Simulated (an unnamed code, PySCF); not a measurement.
Molecule: C$_{4}$H$_{8}$O (charge 0, singlet). SMILES: CC(C)C=O
Coordinates optimised at B3LYP-D3(BJ)/def2-TZVP (unnamed code):
```
C
H 1 1.0995
C 1 1.5109 2 104.88
O 3 1.2031 1 125.47 2 120.13
H 3 1.1127 4 120.29 1 -179.51
C 1 1.5223 2 109.68 3 121.10
H 6 1.0896 1 111.26 2 -60.31
H 6 1.0910 7 108.64 1 -121.80
H 6 1.0910 7 107.43 8 -116.98
C 1 1.5357 2 107.29 3 -115.92
H 10 1.0904 1 110.34 2 -59.88
H 10 1.0919 11 107.93 1 -122.28
H 10 1.0920 11 108.02 12 -116.69
```
Charge 0, spin multiplicity 1.

Property: atomisation energy (electronic, to ground-state atoms), in kJ/mol. Valence correlation only, unless marked. Open shells are spin-unrestricted. No spin-orbit coupling. Non-relativistic. The coupled-cluster limit lacks core correlation, which all-electron functionals hold. CBS(X,Y): correlation extrapolated as X^-3; Hartree-Fock from the larger set. The bracket is a focal-point correction in the basis named.

```
level                                                     program  atomisation energy (kJ/mol)  minus last row
-------------------------------------------------  --------------  ---------------------------  --------------
r2SCAN-D4/def2-TZVPD                              unnamed + dftd4                       5307.8             7.6
B3LYP/def2-TZVPD                                          unnamed                       5262.3           -37.9
PBE0-D3(BJ)/def2-TZVPD                            unnamed + dftd3                       5329.8            29.6
TPSSh/def2-TZVPD                                            PySCF                       5287.4           -12.8
B2PLYP-D3(BJ)/def2-TZVPD                          unnamed + dftd3                       5255.0           -45.2
B2PLYP/def2-TZVPD                                         unnamed                       5236.8           -63.4
MP2/cc-pVTZ                                               unnamed                       5254.8           -45.4
CCSD/STO-3G                                               unnamed                       5334.3            34.1
CCSD(T)/aug-cc-pVDZ                                       unnamed                       4976.3          -323.9
RI-MP2/CBS(cc-pVTZ,cc-pVQZ)+[CCSD(T)-MP2]/cc-pVTZ         unnamed                       5300.2             0.0
```
